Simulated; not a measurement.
Relaxed structures of C2H3NSi, singlet (PBE0-D4/def2-TZVP; forces vanish, vibrations not checked; lower isomers may exist, and structures with a doubtful reference or unclear bonds are left out; Å). Basis: def2-TZVPP; cores frozen in the correlated methods.

(1) Rank them by CCSD(T) energy, lowest first, and give each one's height above the lowest. Links in brackets join atoms within 1.22 times the sum of their covalent radii (1.1 for two metals). (To be estimated.)
A.
C₂H₃NSi ([NH][C][CH][SiH])
```
7
angstrom
C -0.3919 0.3259 -0.1121
Si 0.1780 1.5777 1.1167
C 0.3810 -0.7216 -0.3371
N 1.1623 -1.5970 -0.6051
H -1.3385 0.3965 -0.6371
H 1.4838 0.8405 1.4137
H 1.2121 -2.4742 -0.1056
```
B.
C₂H₃NSi (C=[Si]=C=N)
```
7
angstrom
C -0.9885 1.1732 -0.1323
Si 0.2814 1.0855 1.0795
C 0.8029 -0.6071 0.3618
N 1.2188 -1.6377 0.0236
H -1.2395 0.4581 -0.9092
H -1.6357 2.0494 -0.1404
H 1.5605 -2.5212 -0.2831
```
C.
C₂H₃NSi ([CH][N][Si][CH2])
```
7
angstrom
C -1.0242 1.2200 -0.1338
Si 0.2583 1.0382 1.0245
C 1.2537 -1.6808 0.0259
N 0.7854 -0.6700 0.2982
H -1.3135 0.5378 -0.9275
H -1.6366 2.1189 -0.0891
H 1.6989 -2.6211 -0.2181
```

The T1 diagnostic stays at or below 0.019. The restricted Hartree–Fock reference is unstable towards an unrestricted one at one or more of these structures.

Results:

(1) The calculation gives: A (0.0 kJ/mol), C (19.4 kJ/mol), B (40.4 kJ/mol). Heights count from the lowest.

For scale, one of the runs: CCSD(T)/def2-TZVPP, 177 basis functions, launched by `dft run in.yaml --threads 2 --pin off --events-out ev --progress --plain --max-ram 4352MiB`. Hardware: 2 CPU threads of an Arm Neoverse V2, shared host. Wall time 29 s; peak host memory 1.6 GiB.
